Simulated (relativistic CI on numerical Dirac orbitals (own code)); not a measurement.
**Inner-shell lines of Pr²⁶⁺**

These numbers are calculated, not measured: Dirac-Coulomb-Breit CI, orbitals from a KLI potential per configuration, QED by a radiative potential, unscaled Slater integrals (own radial code, finite nucleus).

Configuration list (outside the closed core 1s2 2s2 3s2 3p6 3d10): 2p6 4s2 4p3, 2p5 4s2 4p3 4d, 2p5 4s2 4p3 5s, 2p5 4s2 4p3 5d, 2p6 4s 4p4, 2p5 4s 4p4 5s. Levels of other configurations are missing.

The table holds the strongest lines. The upper levels have an inner-shell vacancy. Auger decay, open to those above the ionisation limit, is not computed, and radiative decays to configurations outside the model are missing too. Absolute energies can be off by a few tenths of a per cent, so close lines can change order. LS names give the leading component, which can be well under half, for lower levels too. Brackets number the levels in order of energy.

```
E (eV)                        Upper                    Lower   A (s⁻¹)  gA (s⁻¹)
6009.7   2p5 4s2 4p3 4d 2D_5/2 [80]  2p6 4s2 4p3 2D°_5/2 [3]  4.29e+13  2.58e+14
6010.3   2p5 4s2 4p3 4d 4P_5/2 [74]  2p6 4s2 4p3 4S°_3/2 [2]  7.75e+13  4.65e+14
6011.4   2p5 4s2 4p3 4d 2F_7/2 [84]  2p6 4s2 4p3 2D°_5/2 [3]  6.93e+13  5.54e+14
6011.7   2p5 4s2 4p3 4d 2D_5/2 [34]  2p6 4s2 4p3 2P°_3/2 [1]  1.25e+14  7.52e+14
6011.8   2p5 4s2 4p3 4d 2F_7/2 [87]  2p6 4s2 4p3 2D°_5/2 [3]  4.63e+13  3.70e+14
6012.1  2p5 4s2 4p3 4d 2D_5/2 [131]  2p6 4s2 4p3 2P°_3/2 [5]  7.90e+13  4.74e+14
6014.6  2p5 4s2 4p3 4d 2D_3/2 [106]  2p6 4s2 4p3 2P°_1/2 [4]  1.13e+14  4.53e+14
6016.2  2p5 4s2 4p3 4d 2D_3/2 [137]  2p6 4s2 4p3 2P°_3/2 [5]  7.74e+13  3.09e+14
6017.1  2p5 4s2 4p3 4d 2F_7/2 [100]  2p6 4s2 4p3 2D°_5/2 [3]  4.08e+13  3.26e+14
6017.8  2p5 4s2 4p3 4d 2D_5/2 [139]  2p6 4s2 4p3 2P°_3/2 [5]  6.19e+13  3.72e+14
6348.5  2p5 4s2 4p3 5d 2P_3/2 [206]  2p6 4s2 4p3 2P°_3/2 [1]  6.39e+13  2.56e+14
6348.8  2p5 4s2 4p3 5d 2F_7/2 [275]  2p6 4s2 4p3 2D°_5/2 [3]  3.27e+13  2.61e+14
6349.8  2p5 4s2 4p3 5d 2D_5/2 [279]  2p6 4s2 4p3 2D°_5/2 [3]  4.02e+13  2.41e+14
6354.5  2p5 4s2 4p3 5d 2D_5/2 [351]  2p6 4s2 4p3 2P°_3/2 [5]  4.14e+13  2.48e+14
6480.4  2p5 4s2 4p3 4d 4P_5/2 [362]  2p6 4s2 4p3 2P°_3/2 [1]  8.03e+13  4.82e+14
6480.5  2p5 4s2 4p3 4d 4D_3/2 [363]  2p6 4s2 4p3 2P°_3/2 [1]  8.28e+13  3.31e+14
6481.0  2p5 4s2 4p3 4d 2D_3/2 [381]  2p6 4s2 4p3 4S°_3/2 [2]  7.46e+13  2.98e+14
6482.5  2p5 4s2 4p3 4d 2F_7/2 [387]  2p6 4s2 4p3 2D°_5/2 [3]  7.97e+13  6.37e+14
6493.9  2p5 4s2 4p3 4d 2P_3/2 [426]  2p6 4s2 4p3 2P°_3/2 [5]  6.96e+13  2.78e+14
6495.7  2p5 4s2 4p3 4d 2D_5/2 [427]  2p6 4s2 4p3 2P°_3/2 [5]  7.28e+13  4.37e+14
```

Run time: the run behind this took 0.74 s of wall time on one thread (processor not recorded).
